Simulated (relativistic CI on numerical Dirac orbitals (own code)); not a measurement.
Radial Dirac CI calculation of Pr XV.

Command:

```sh
python run_levels.py task.json out
```

Input:

```
atom Pr  Z=59  charge=14  electrons=45
nucleus A=141  rms_radius_fm=4.8919
hamiltonian dirac-coulomb  breit=on  qed=on  c_scale=1
orbitals kli  potential=per-configuration
slater_scale 1
correlation none
mixing on
grid step=0.0125 r_max=9.9
scf mixing=0.4 start=green max_iterations=50 tolerance=2e-08 node_fill=50
configurations
  [Kr] 4d9
end
```

Output:

```
SCF 1: [Kr] 4d9
 iter      energy (Ha)   residual   last orbital (Ha)
    1     -9072.103430   5.40e+00    -26.57146
    2     -9161.172125   2.56e+00    -18.65682
    3     -9176.680255   2.66e-01    -13.21173
    4     -9178.496863   1.48e-01    -13.53468
    5     -9178.067874   1.71e-02    -13.19312
    6     -9178.024035   3.06e-03    -13.16877
    7     -9178.014541   4.36e-04    -13.15921
    8     -9178.016250   1.87e-05    -13.16019
    9     -9178.016342   7.32e-06    -13.16023
   10     -9178.016312   1.47e-07    -13.16021
   11     -9178.016313   2.04e-08    -13.16021
   12     -9178.016313   2.16e-10    -13.16021
orbital energies (Ha): 3p3/2 -52.4552  3d3/2 -42.3832  3d5/2 -41.6609  4s -19.7856  4p1/2 -17.6138  4p3/2 -16.8520  4d3/2 -13.2983  4d5/2 -13.1602
configuration averages (Ha): Dirac-Coulomb, Breit, QED
  4d9                          -9178.016313    7.689726    5.200918
levels: no., configuration, term, J, E (cm-1), weight
   1 4d9                    2D   5/2              0.0  1.00
   2 4d9                    2D   3/2          33577.0  1.00
lowest total energy -9165.186864 Ha
end: converged
```

Against the reference input this run has: node fill of the KLI weights 50. The reference run ends at -9166.081305 Ha with Breit and QED terms. The iteration limit was 50 against 150. This setting is bad on purpose; its numbers may not be properties of the ion.

Run time about 0.074 s of CPU on one thread of Neoverse-V1 (shared host).
